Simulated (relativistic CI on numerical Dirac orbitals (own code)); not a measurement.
# One change at a time: Mc XLIV

Base calculation: Dirac-Coulomb-Breit CI, orbitals from a KLI potential per configuration, model QED, unscaled Slater integrals.

Configuration list (outside the closed core [Kr] 4d10 4f14): 5s2 5p6 5d4, 5s2 5p6 5d3 5f, 5s2 5p5 5d5, 5s2 5p6 5d3 5g, 5s2 5p6 5d3 6s, 5s 5p6 5d5, 5s2 5p6 5d2 5f 6s, 5s2 5p6 5d3 6p, 5s 5p6 5d4 5f, 5s2 5p6 5d2 6s 6p, 5s2 5p6 5d2 6s2, 5s2 5p6 5d 5f 6s2, 5s2 5p6 5d 5g 6s2, 5s2 5p6 5d 6s2 6p, 5p6 5d6, 5p5 5d7. Double excitations out of closed p, d and f shells are left out; levels of such configurations are missing from the list, as are those of other unlisted configurations, and high levels can miss mixing partners.

Variants: (1) Breit term removed; (2) only the first configuration. Shifts of the energy above 5s2 5p6 5d4 3P_0, in cm⁻¹, for the lowest level and the first level of each name with at least 55 % of one term (blank where a level changes its place among those of its configuration and J or its character, or is not in the variant):

```tsv
Level	Base	Δ(1)	Δ(2)
5s2 5p6 5d4 3P_0	0	0	0
5s2 5p6 5d4 5D_0	729115	+10990	+38
5s2 5p6 5d4 3H_5	757502	+12004	+448
5s2 5p6 5d4 1I_6	768741	+12455	+480
5s2 5p6 5d4 1S_0	926337	+10871	+2710
5s2 5p6 5d4 3G_5	1143119	+17475	+823
5s2 5p6 5d4 3H_6	1146337	+17821	+532
5s2 5p6 5d4 3P_1	1209780	+16403	+2467
5s2 5p6 5d4 1G_4	1214882	+17035	+1766
```

At this charge energies of transitions that change n are usually good to better than 1 %, and those within a shell (Δn = 0) to a few per cent.

Ionisation energy from the two ground configurations alone: base 1680.98 eV; Breit term removed 1682.69 eV.

LS names give the leading component of a level, which can be under half, so a name can repeat, a term be missing and a line seem to break the LS rules.

Time and hardware: 3 timed runs behind this took 0.12 to 1.5 s of wall time each, on one thread of Intel Xeon 6975P-C (Granite Rapids) or Intel Xeon Platinum 8488C (Sapphire Rapids). The hosts were shared with other jobs.
